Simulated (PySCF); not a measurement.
Someone meant to run PBE0/def2-SVPD, IEF-PCM(water) (PySCF) on COS, triplet, geometry from GFN2-xTB (a higher spin typed on purpose: for a closed-shell molecule this is an excited state).

PySCF was given this input:
```python
from pyscf import gto, scf, dft, solvent

mol = gto.M(
    atom='''
O    -1.610382   -0.082317   -0.031523
C    -0.590761    0.491657    0.110805
S     1.026726   -0.143213   -0.025790
''',
    basis='def2-svpd',
    charge=0,
    spin=2,
    verbose=4,
)

mf = dft.UKS(mol)
mf.xc = 'pbe0'
mf = mf.PCM()
mf.with_solvent.method = 'IEF-PCM'
mf.with_solvent.eps = 1.78
mf.kernel()
```

Output, abridged:

```
PySCF version 2.14.0

[INPUT] verbose = 4
[INPUT] num. atoms = 3
[INPUT] num. electrons = 30
[INPUT] charge = 0
[INPUT] spin (= nelec alpha-beta = 2S) = 2
[INPUT] symmetry False subgroup None
[INPUT] Mole.unit = angstrom
[INPUT] Symbol           X                Y                Z      unit          X                Y                Z       unit  Magmom
[INPUT]  1 O     -1.610382000000  -0.082317000000  -0.031523000000 AA   -3.043180935929  -0.155556585396  -0.059569836625 Bohr   0.0
[INPUT]  2 C     -0.590761000000   0.491657000000   0.110805000000 AA   -1.116376495074   0.929097077225   0.209391103232 Bohr   0.0
[INPUT]  3 S      1.026726000000  -0.143213000000  -0.025790000000 AA    1.940230944970  -0.270633347477  -0.048736036753 Bohr   0.0

nuclear repulsion = 76.3739797731867
number of shells = 28
number of NR pGTOs = 108
number of NR cGTOs = 70
basis = def2-svpd
ecp = {}

******** <class 'pyscf.solvent._attach_solvent.PCMUKS'> ********
method = PCMUKS
initial guess = minao
damping factor = 0
level_shift factor = 0
DIIS = <class 'pyscf.scf.diis.CDIIS'>
diis_start_cycle = 1
diis_space = 8
diis_damp = 0
SCF conv_tol = 1e-09
SCF conv_tol_grad = None
SCF max_cycles = 50
direct_scf = True
direct_scf_tol = 1e-13
number electrons alpha = 16  beta = 14
XC library pyscf.dft.libxc version 7.1.2
    S. Lehtola, C. Steigemann, M. J. T. Oliveira, and M. A. L. Marques,  SoftwareX 7, 1–5 (2018)
XC functionals = pbe0
    C. Adamo and V. Barone,  J. Chem. Phys. 110, 6158 (1999)
    M. Ernzerhof and G. E. Scuseria,  J. Chem. Phys. 110, 5029 (1999)
radial grids:
    Treutler-Ahlrichs [JCP 102, 346 (1995); DOI:10.1063/1.469408] (M4) radial grids

becke partition: Becke, JCP 88, 2547 (1988); DOI:10.1063/1.454033
pruning grids: <function nwchem_prune>
grids dens level: 3
symmetrized grids: False
atomic radii adjust function: <function treutler_atomic_radii_adjust>
small_rho_cutoff = 0
******** <class 'pyscf.solvent.pcm.PCM'> (In testing) ********

WARN: PCM is an experimental feature. It is still in testing.
Features and APIs may be changed in the future.

lebedev_order = 29 (302 grids per sphere)
eps = 1.78
frozen = False
Set gradient conv threshold to 3.16228e-05
tot grids = 47080
PCM E_diel = -3.99301622766987e-05
Solvent Energy = -3.99301622766987e-05
init E= -511.268240907361

PCM E_diel = -0.00379372793675975
Solvent Energy = -0.00379372793675975
cycle= 1 E= -510.881556791692  delta_E= 0.387  |g|= 0.426  |ddm|= 1.71

PCM E_diel = -0.00842865924600437
Solvent Energy = -0.00842865924600437
cycle= 2 E= -510.496795680693  delta_E= 0.385  |g|= 1.06  |ddm|= 1.06
PCM E_diel = -0.000979942337761107
Solvent Energy = -0.000979942337761107
cycle= 3 E= -510.959311952408  delta_E= -0.463  |g|= 0.0365  |ddm|= 0.803
PCM E_diel = -0.000692328075056703
Solvent Energy = -0.000692328075056703
cycle= 4 E= -510.959548746412  delta_E= -0.000237  |g|= 0.0332  |ddm|= 0.0832
PCM E_diel = -0.000818908595727947
Solvent Energy = -0.000818908595727947
cycle= 5 E= -510.960217818248  delta_E= -0.000669  |g|= 0.00623  |ddm|= 0.0537
PCM E_diel = -0.000797740167933349
Solvent Energy = -0.000797740167933349
cycle= 6 E= -510.960244846264  delta_E= -2.7e-05  |g|= 0.00166  |ddm|= 0.0105
PCM E_diel = -0.000804243528063262
Solvent Energy = -0.000804243528063262
cycle= 7 E= -510.960247484627  delta_E= -2.64e-06  |g|= 0.000462  |ddm|= 0.00399
PCM E_diel = -0.000803885642298813
Solvent Energy = -0.000803885642298813
cycle= 8 E= -510.960247749759  delta_E= -2.65e-07  |g|= 0.000145  |ddm|= 0.00102
PCM E_diel = -0.000803076498386072
Solvent Energy = -0.000803076498386072
cycle= 9 E= -510.960247800259  delta_E= -5.05e-08  |g|= 7.43e-05  |ddm|= 0.000516
PCM E_diel = -0.000803362265030685
Solvent Energy = -0.000803362265030685
cycle= 10 E= -510.960247807508  delta_E= -7.25e-09  |g|= 1.82e-05  |ddm|= 0.000177
PCM E_diel = -0.000803360469124884
Solvent Energy = -0.000803360469124884
cycle= 11 E= -510.960247808301  delta_E= -7.93e-10  |g|= 8.61e-06  |ddm|= 6.31e-05
PCM E_diel = -0.000803286882896698
Solvent Energy = -0.000803286882896698
Extra cycle  E= -510.96024780831  delta_E= -8.98e-12  |g|= 1.4e-05  |ddm|= 2.16e-05
converged SCF energy = -510.96024780831  <S^2> = 2.0070911  2S+1 = 3.0047237
```

Diagnose this run.

The optical dielectric constant of water was typed for the static one. The run ends without an error, but with the wrong result: -510.96025 Eh against -510.96183 Eh for the correct input (0.99 kcal/mol). Mend: 78.3553.
```diff
 mf.with_solvent.method = 'IEF-PCM'
-mf.with_solvent.eps = 1.78
+mf.with_solvent.eps = 78.3553
 mf.kernel()
```
